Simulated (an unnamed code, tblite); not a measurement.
Compound nanocrystal family: gap (eV) at several levels, gas phase, relaxed structures; the unnamed code, xTB through tblite. Core potentials for In, Sb in the def2 sets, no spin–orbit coupling. Levels of anions in sets without diffuse functions are rough. A dash marks a value that wasn't run or was left out as unsound. The structures are stationary points that may keep the symmetry of their start.

```csv
species,state,geometry,GFN1-xTB,GFN2-xTB,PBE-D4/def2-SVP,PBE-D4/def2-TZVP,PBE0-D4/def2-SVP,PBE0-D4/def2-TZVP
"Ga10As9H26⁻, cut from wurtzite",singlet,PBE-D4/def2-SVP,3.78,3.80,3.66,3.61,5.29,5.22
"In8Sb7H24⁻, cut from zinc blende, disc",singlet,PBE-D4/def2-SVP,2.32,2.87,3.12,3.07,4.62,4.57
"In8Sb8H22, cut from wurtzite",singlet,PBE-D4/def2-SVP,1.99,2.57,2.99,–,4.46,–
"Ga5N4H16⁻, cut from zinc blende",singlet,PBE-D4/def2-SVP,5.69,6.03,4.81,4.54,6.85,6.53
"In9As10H28⁺, cut from zinc blende",singlet,PBE-D4/def2-SVP,2.55,2.56,3.20,3.19,4.80,4.79
"Ga5Sb4H16⁻, cut from zinc blende",singlet,r2SCAN-D4/def2-SVP,3.85,–,3.73,3.70,5.32,5.29
"Ga7Sb7H20, cut from zinc blende",singlet,PBE-D4/def2-SVP,3.42,–,3.27,3.27,4.81,4.81
"C8H24Si9, cut from zinc blende",singlet,PBE-D4/def2-SVP,4.87,4.48,5.39,5.16,7.33,7.08
"Al8As7H22⁻, cut from wurtzite, disc",singlet,PBE-D4/def2-SVP,3.77,2.78,3.93,3.85,5.63,5.54
```
